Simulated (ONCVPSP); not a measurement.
# Pseudopotential generation for curium (Cm): ONCV, PBE, scalar-relativistic.

Input for ONCVPSP 4.0.1:

```
# ATOM AND REFERENCE CONFIGURATION
# atsym  z   nc   nv     iexc    psfile
  Cm 96.00   13    4        4      upf
#
#   n    l    f
    1    0    2.00
    2    0    2.00
    2    1    6.00
    3    0    2.00
    3    1    6.00
    3    2   10.00
    4    0    2.00
    4    1    6.00
    4    2   10.00
    4    3   14.00
    5    0    2.00
    5    1    6.00
    5    2   10.00
    5    3    7.00
    6    0    2.00
    6    1    6.00
    6    2    1.00
#
# PSEUDOPOTENTIAL AND OPTIMIZATION
# lmax
    3
#
#   l,   rc,      ep,       ncon, nbas, qcut
    0    2.10    0.00    4    8    6.00
    1    1.60    0.00    4    8    5.30
    2    3.35    0.00    4    9    5.70
    3    1.65    0.00    3    7   11.20
#
# LOCAL POTENTIAL
# lloc, lpopt,  rc(5),   dvloc0
    4    5    1.55    3.00
#
# VANDERBILT-KLEINMAN-BYLANDER PROJECTORs
# l, nproj, debl
    0    2    1.10
    1    1    2.40
    2    2    2.30
    3    2    2.60
#
# MODEL CORE CHARGE
# icmod, fcfact, rcfact
    1    0.40    0.00
#
# LOG DERIVATIVE ANALYSIS
# epsh1, epsh2, depsh
   -4.00    5.00    0.02
#
# OUTPUT GRID
# rlmax, drl
    6.00    0.01
#
# TEST CONFIGURATIONS
# ncnf
    4
# nvcnf
#   n    l    f
    5
    5    3    7.00
    6    0    2.00
    6    1    6.00
    6    2    1.00
    7    0    2.00
#
    5
    5    3    7.00
    6    0    2.00
    6    1    6.00
    6    2    1.00
    7    0    1.00
#
    4
    5    3    7.00
    6    0    2.00
    6    1    6.00
    6    2    0.00
#
    5
    5    3    7.00
    6    0    2.00
    6    1    6.00
    6    2    1.00
    7    1    2.00
#
```

Command:

```bash
oncvpsp.x < Cm.dat > Cm.out
```

The program printed (shortened: citation, most of the input echo, consistency checks and plot data are left out):

```
ONCVPSP  (Optimized Norm-Conservinng Vanderbilt PSeudopotential)
scalar-relativistic version 4.0.1

#   n    l    f        energy (Ha)
    1    0    2.00    -4.7406581E+03
    2    0    2.00    -9.0160724E+02
    2    1    6.00    -7.3639775E+02
    3    0    2.00    -2.3122918E+02
    3    1    6.00    -1.8587745E+02
    3    2   10.00    -1.4934267E+02
    4    0    2.00    -6.0865317E+01
    4    1    6.00    -4.6092006E+01
    4    2   10.00    -3.2196598E+01
    4    3   14.00    -1.7793733E+01
    5    0    2.00    -1.4266175E+01
    5    1    6.00    -9.6053015E+00
    5    2   10.00    -4.9584478E+00
    5    3    7.00    -7.5912381E-01
    6    0    2.00    -2.5712784E+00
    6    1    6.00    -1.4626905E+00
    6    2    1.00    -5.3375787E-01

Reference configufation results
  iterations    24
  all-electron total energy (Ha)   -3.12249220D+04

Begin loop to  construct optimized pseudo wave functions
and semi-local pseudopoentials for all angular momenta

WARNING wellstate: moderately localized bound state found for n= 7 l=  0
WARNING scattering state with energy  0.05000000
WARNING will be used for the first projector

   Wellstate for l =  0  n =  8
     eigenvalue =   0.0500
     asymptotic potential =   0.5500
     half-point radius =  5.2703

Calculating optimized projector #   1

 for l=   0

    Fraction of norm inside rc  0.947816
    Optimizing pswf for qcut=   5.99 a_B^-1,  ecut=  17.95 Ha
    Residual kinetic energy error=  2.82D-06 Ha

    Energy error per electron        Cutoff
         Ha          eV             Ha
         0.01000     0.27211       10.00
         0.00100     0.02721       12.86
         0.00010     0.00272       15.12
         0.00001     0.00027       16.92

Calculating optimized projector #   2

 for l=   0

    Fraction of norm inside rc  0.070998
    Optimizing pswf for qcut=   5.99 a_B^-1,  ecut=  17.95 Ha
    Residual kinetic energy error=  5.72D-06 Ha

    Energy error per electron        Cutoff
         Ha          eV             Ha
         0.01000     0.27211        8.78
         0.00100     0.02721       12.54
         0.00010     0.00272       15.20
         0.00001     0.00027       17.39

Calculating optimized projector #   1

 for l=   1

    Fraction of norm inside rc  0.488672
    Optimizing pswf for qcut=   5.29 a_B^-1,  ecut=  13.99 Ha
    Residual kinetic energy error=  2.83D-03 Ha

    Energy error per electron        Cutoff
         Ha          eV             Ha
         0.01000     0.27211       11.39
         0.00100     0.02721       23.81
         0.00010     0.00272       71.21
         0.00001     0.00027       82.71

   Wellstate for l =  2  n =  9
     eigenvalue =   1.7662
     asymptotic potential =   2.2662
     half-point radius =  5.4191

Calculating optimized projector #   1

 for l=   2

    Fraction of norm inside rc  0.798212
    Optimizing pswf for qcut=   5.70 a_B^-1,  ecut=  16.27 Ha
    Residual kinetic energy error=  5.81D-10 Ha

    Energy error per electron        Cutoff
         Ha          eV             Ha
         0.01000     0.27211        4.61
         0.00100     0.02721        6.48
         0.00010     0.00272        8.31
         0.00001     0.00027        9.92

Calculating optimized projector #   2

 for l=   2

    Fraction of norm inside rc  0.191832
    Optimizing pswf for qcut=   5.70 a_B^-1,  ecut=  16.27 Ha
    Residual kinetic energy error=  5.40D-09 Ha

    Energy error per electron        Cutoff
         Ha          eV             Ha
         0.01000     0.27211        5.60
         0.00100     0.02721        7.34
         0.00010     0.00272        9.89
         0.00001     0.00027       12.70

   Wellstate for l =  3  n =  7
     eigenvalue =   1.8409
     asymptotic potential =   2.3409
     half-point radius =  3.3729

Calculating optimized projector #   1

 for l=   3

    Fraction of norm inside rc  0.820483
    Optimizing pswf for qcut=  11.20 a_B^-1,  ecut=  62.74 Ha
    Residual kinetic energy error=  2.06D-07 Ha

    Energy error per electron        Cutoff
         Ha          eV             Ha
         0.01000     0.27211       39.04
         0.00100     0.02721       45.92
         0.00010     0.00272       51.66
         0.00001     0.00027       56.16

Calculating optimized projector #   2

 for l=   3

    Fraction of norm inside rc  0.075582
    Optimizing pswf for qcut=  11.20 a_B^-1,  ecut=  62.74 Ha
    Residual kinetic energy error=  3.44D-07 Ha

    Energy error per electron        Cutoff
         Ha          eV             Ha
         0.01000     0.27211       36.81
         0.00100     0.02721       45.04
         0.00010     0.00272       51.60
         0.00001     0.00027       56.58

Construct Vanderbilt / Kleinmman-Bylander projectors

B matrix Hermiticity error, ll=   0
   1   2   -2.9283E-04

  Orthonormal projector coefficients  7.5161E+00  7.6462E-01

B matrix Hermiticity error, ll=   2
   1   2    1.1070E-04

  Orthonormal projector coefficients  2.9109E+00  4.4640E-01

B matrix Hermiticity error, ll=   3
   1   2   -4.1092E-04

  Orthonormal projector coefficients -9.7592E+00 -2.8434E+00

Model core correction analysis
  based on d2Exc/dn_idn_j

d2excae - all-electron derivatives

   -1.593621D-02   -1.544908D-02   -1.159254D-02   -5.388086D-03
   -1.544988D-02   -2.229820D-02   -1.775821D-02   -6.408603D-03
   -1.159602D-02   -1.775681D-02   -2.012767D-02   -1.297452D-02
   -5.322308D-03   -6.378488D-03   -1.276810D-02   -1.907018D-02

d2excps - pseudofunction derivatives with no core correction

   -3.029497D-02   -2.501381D-02   -1.545554D-02   -6.400957D-03
   -2.501520D-02   -2.466261D-02   -1.886069D-02   -7.338088D-03
   -1.545924D-02   -1.885926D-02   -2.109196D-02   -1.340749D-02
   -6.335250D-03   -7.308007D-03   -1.320108D-02   -1.888525D-02

rms 2nd derivative error    5.196999E-03

Polynomial model core charge

d2excps - pseudofunction derivatives with core correction

   -1.772972D-02   -1.681503D-02   -1.291123D-02   -5.962215D-03
   -1.681591D-02   -1.908749D-02   -1.691652D-02   -7.016330D-03
   -1.291473D-02   -1.691505D-02   -2.022459D-02   -1.324953D-02
   -5.896483D-03   -6.986243D-03   -1.304313D-02   -1.880326D-02

rms 2nd derivative error    1.219172E-03

Pseudoatom total energy  -95.213264

Diagnostic tests using Vanderbilt-Kleinman-Bylander pseudopotentials
  1 or more projectors used as specified by nproj input data

   l    rcore       rmatch      e in        delta e   norm test  slope test

   0   2.1044624   2.1683584  -2.5712784   0.0000016   1.0001652   1.0001591
   0   2.1044624   2.1683584   0.0500000   0.0000190   1.0002461   1.0002461

   1   1.6078000   1.6566163  -1.4626905  -0.0000087   0.9999999   1.0000316

   2   3.3557041   3.4575906  -0.5337579  -0.0000003   1.0000279   1.0000326
   2   3.3557041   3.4575906   1.7662421   0.0000011   1.0001093   1.0001093

   3   1.6566163   1.7069148  -0.7591238  -0.0000042   1.0002161   1.0002143
   3   1.6566163   1.7069148   1.8408762   0.0000543   1.0003415   1.0003415

 Testing for bound ghosts
   n   l    E NL Schr. Eq   E Basis Diag.   E Cutoff

   1   0       -2.571277       -2.571276     59.77

   2   1       -1.462699       -1.462069     85.65

   3   2       -0.533758       -0.533744     39.42

   4   3       -0.759128       -0.758643    108.10

 Testing for highly-localized positive-energy ghosts
       l    <radius>/rc     E Basis Diag.   E Cutoff

       0        0.657202        3.591221     59.77  WARNING - GHOST(+)

Test configuration 0

   n   l     f        eae           eps        diff
   1   0  2.0000-4740.65808961
   2   0  2.0000 -901.60723908
   2   1  6.0000 -736.39774501
   3   0  2.0000 -231.22917734
   3   1  6.0000 -185.87745222
   3   2 10.0000 -149.34267322
   4   0  2.0000  -60.86531688
   4   1  6.0000  -46.09200579
   4   2 10.0000  -32.19659781
   4   3 14.0000  -17.79373307
   5   0  2.0000  -14.26617465
   5   1  6.0000   -9.60530148
   5   2 10.0000   -4.95844782
   5   3  7.0000   -0.75912381   -0.75912803   -4.22D-06
   6   0  2.0000   -2.57127841   -2.57127686    1.55D-06
   6   1  6.0000   -1.46269050   -1.46269922   -8.72D-06
   6   2  1.0000   -0.53375787   -0.53375815   -2.81D-07

    Total energies and differences
      AE_ref= -3.12249220D+04  AE_tst= -3.12249220D+04  dif=  0.00D+00
      PS_ref= -9.52132643D+01  PS_tst= -9.52132643D+01  dif= -1.54D-11
      PSP excitation error=  1.54D-11

Test configuration 1

   n   l     f        eae           eps        diff
   1   0  2.0000-4740.14456048
   2   0  2.0000 -901.09617575
   2   1  6.0000 -735.88666350
   3   0  2.0000 -230.71916130
   3   1  6.0000 -185.36743884
   3   2 10.0000 -148.83270103
   4   0  2.0000  -60.35510509
   4   1  6.0000  -45.58179679
   4   2 10.0000  -31.68643659
   4   3 14.0000  -17.28367390
   5   0  2.0000  -13.75614870
   5   1  6.0000   -9.09517914
   5   2 10.0000   -4.44826456
   5   3  7.0000   -0.24988151   -0.24914840    7.33D-04
   6   0  2.0000   -2.05989006   -2.05957907    3.11D-04
   6   1  6.0000   -0.95364642   -0.95403913   -3.93D-04
   6   2  1.0000   -0.07374954   -0.07394882   -1.99D-04
   7   0  2.0000   -0.16635620   -0.16630291    5.33D-05

    Total energies and differences
      AE_ref= -3.12249220D+04  AE_tst= -3.12256561D+04  dif= -7.34D-01
      PS_ref= -9.52132643D+01  PS_tst= -9.59476828D+01  dif= -7.34D-01
      PSP excitation error=  3.93D-04

Test configuration 2

   n   l     f        eae           eps        diff
   1   0  2.0000-4740.38169311
   2   0  2.0000 -901.33230017
   2   1  6.0000 -736.12279464
   3   0  2.0000 -230.95495246
   3   1  6.0000 -185.60323064
   3   2 10.0000 -149.06846491
   4   0  2.0000  -60.59098764
   4   1  6.0000  -45.81767896
   4   2 10.0000  -31.92229946
   4   3 14.0000  -17.51950372
   5   0  2.0000  -13.99198447
   5   1  6.0000   -9.33104959
   5   2 10.0000   -4.68413929
   5   3  7.0000   -0.48560175   -0.48518933    4.12D-04
   6   0  2.0000   -2.29636862   -2.29621705    1.52D-04
   6   1  6.0000   -1.18986085   -1.19009770   -2.37D-04
   6   2  1.0000   -0.28776700   -0.28790490   -1.38D-04
   7   0  1.0000   -0.36333840   -0.36332838    1.00D-05

    Total energies and differences
      AE_ref= -3.12249220D+04  AE_tst= -3.12253936D+04  dif= -4.72D-01
      PS_ref= -9.52132643D+01  PS_tst= -9.56850953D+01  dif= -4.72D-01
      PSP excitation error=  2.66D-04

Test configuration 3

   n   l     f        eae           eps        diff
   1   0  2.0000-4741.03143186
   2   0  2.0000 -901.98129362
   2   1  6.0000 -736.77184659
   3   0  2.0000 -231.60077760
   3   1  6.0000 -186.24901229
   3   2 10.0000 -149.71455155
   4   0  2.0000  -61.23661601
   4   1  6.0000  -46.46330931
   4   2 10.0000  -32.56791881
   4   3 14.0000  -18.16482413
   5   0  2.0000  -14.63696969
   5   1  6.0000   -9.97636919
   5   2 10.0000   -5.33037567
   5   3  7.0000   -1.12826097   -1.12796787    2.93D-04
   6   0  2.0000   -2.94370666   -2.94323217    4.74D-04
   6   1  6.0000   -1.82475863   -1.82568227   -9.24D-04

    Total energies and differences
      AE_ref= -3.12249220D+04  AE_tst= -3.12242335D+04  dif=  6.89D-01
      PS_ref= -9.52132643D+01  PS_tst= -9.45239989D+01  dif=  6.89D-01
      PSP excitation error= -7.16D-04

Test configuration 4

   n   l     f        eae           eps        diff
   1   0  2.0000-4740.25608130
   2   0  2.0000 -901.20655808
   2   1  6.0000 -735.99700593
   3   0  2.0000 -230.82917783
   3   1  6.0000 -185.47745087
   3   2 10.0000 -148.94269403
   4   0  2.0000  -60.46537242
   4   1  6.0000  -45.69206933
   4   2 10.0000  -31.79668959
   4   3 14.0000  -17.39387414
   5   0  2.0000  -13.86651501
   5   1  6.0000   -9.20561184
   5   2 10.0000   -4.55878034
   5   3  7.0000   -0.36023624   -0.35752210    2.71D-03
   6   0  2.0000   -2.17214525   -2.16947909    2.67D-03
   6   1  6.0000   -1.06435057   -1.06208078    2.27D-03
   6   2  1.0000   -0.15615132   -0.15459399    1.56D-03
   7   1  2.0000   -0.08776862   -0.08794584   -1.77D-04

    Total energies and differences
      AE_ref= -3.12249220D+04  AE_tst= -3.12253863D+04  dif= -4.64D-01
      PS_ref= -9.52132643D+01  PS_tst= -9.56798599D+01  dif= -4.67D-01
      PSP excitation error=  2.30D-03
```

The run took about 10 s on one core of a shared server CPU.
